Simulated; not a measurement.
Values are calculated unless marked as measured or tabulated.
Problem. Ionisation of the hassium ion Hs+, [Rn] 5f14 6d5 7s2, to Hs2+, [Rn] 5f14 6d5 7s1, under several functionals. Dirac Kohn-Sham, spin-unpolarised, spherical densities, finite nucleus; open shells are shared between the two j in proportion to 2j + 1; a radial shooting solver on a logarithmic mesh with Libxc functionals. Known Delta-SCF values: B86b exchange with PBE correlation 19.716 eV. What does LDA (Slater exchange, Perdew-Zunger correlation) give, and what is its highest occupied eigenvalue?

Solution. 19.996 eV by Delta-SCF; the 6d5/2 eigenvalue is -13.586 eV. NIST: 18.2 eV (semi-empirical).

Beside tabulated values, note that spin-unpolarised runs miss the spin-polarisation part of the exchange energy of open shells.

Run times: 18 timed runs behind this took 0.22 to 0.25 s of wall time each (median 0.23 s), on one thread (processor not recorded).
